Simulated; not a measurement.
The numbers below are computed, except where a source is named.
Species: Ba. Configuration: [Xe] 6s2. Code: a radial shooting solver on a logarithmic mesh with Libxc functionals. Model: Dirac Kohn-Sham, LDA (Slater exchange, Perdew-Wang correlation), spin-unpolarised, spherical densities, finite nucleus; Fermi nuclear charge, rms radius 4.8378 fm.

Unscreened Slater integrals over Kohn-Sham orbitals (eV). Large and small components are both included.

integral,value
"F0(6s1/2,6s1/2)",5.1957
"F0(6s1/2,5p3/2)",6.4857
"G1(6s1/2,5p3/2)",0.50451
"F0(6s1/2,5p1/2)",6.5164
"G1(6s1/2,5p1/2)",0.43654
"F0(6s1/2,5s1/2)",6.5939
"G0(6s1/2,5s1/2)",0.25486
"F0(5p3/2,5p3/2)",12.573
"F2(5p3/2,5p3/2)",6.7411
"F0(5p3/2,5p1/2)",12.857
"G2(5p3/2,5p1/2)",6.8557
"F0(5p3/2,5s1/2)",13.584
"G1(5p3/2,5s1/2)",8.9174
"F0(5p1/2,5p1/2)",13.167
"F0(5p1/2,5s1/2)",13.965
"G1(5p1/2,5s1/2)",9.4724
"F0(5s1/2,5s1/2)",14.959

Time and hardware: the run behind this took 0.16 s on one thread of Arm Neoverse N1. The host was shared, so the time is rough.
